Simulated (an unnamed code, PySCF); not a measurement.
Pair of molecules: CH2O (SMILES C=O) (first 4 atoms) with GeH4 (SMILES [GeH4]); geometry from B3LYP-D3(BJ)/def2-TZVP, rigid monomers moved along the line of their centres of mass till O2···Ge5 is 2.94 Å.
(charge 0, multiplicity 1):
```xyz
9

C      0.39169    -0.27634    -0.19058
O      0.82726     0.51952     0.59447
H     -0.25214    -1.11790     0.12813
H      0.61156    -0.20924    -1.27283
Ge    -0.07746    -0.17601     3.30239
H     -0.64376    -1.15092     2.25641
H     -0.56407     1.24771     3.00952
H      1.45426    -0.23614     3.29889
H     -0.59514    -0.61063     4.68685
```

Quantity: the interaction energy.

Interaction energies are E(AB) − E(A) − E(B) at the monomers' geometry in the complex; basis-set methods are counterpoise corrected.

Correlated levels freeze the cores. Filled d and f shells under p-block atoms count as core. CBS: X⁻³ extrapolation of the correlation energy, Hartree–Fock from the larger set.

Codes used: unnamed code (Gaussian basis) for Hartree–Fock, density functionals and correlated methods; PySCF for the dispersion terms. Each number belongs to the level named beside it.

Costs are ratios of core time to PBE/def2-TZVPPD (roughly 12 s), for whole runs (searches for the state included, and forces where a run took them) on one shared machine, so rough; each difference counts from -57.2 meV (MP2/CBS(aug-cc-pVDZ, aug-cc-pVTZ) + ΔCCSD(T)/aug-cc-pVDZ, a level with limits of its own).

```csv
level,basis functions,cost,difference (meV)
PBE/def2-TZVPPD,233,×1,60.8
PBE-D3(BJ)/def2-TZVPPD,233,×1,7.3
B3LYP/def2-TZVPPD,233,×1,103.1
B3LYP-D3(BJ)/def2-TZVPPD,233,×1,9.7
PBE0/def2-TZVPPD,233,×1,56.5
PBE0-D3(BJ)/def2-TZVPPD,233,×1,6.3
MP2/aug-cc-pVTZ,289,×1,6.0
r2SCAN/def2-TZVPPD,233,×2,26.4
r2SCAN-D3(BJ)/def2-TZVPPD,233,×2,8.2
wB97X-V/def2-TZVPPD,233,×3,8.7
wB97M-V/def2-TZVPPD,233,×4,-2.2
CCSD(T)/aug-cc-pVDZ,136,×5,34.1
```

The unnamed code is a first-principles code.
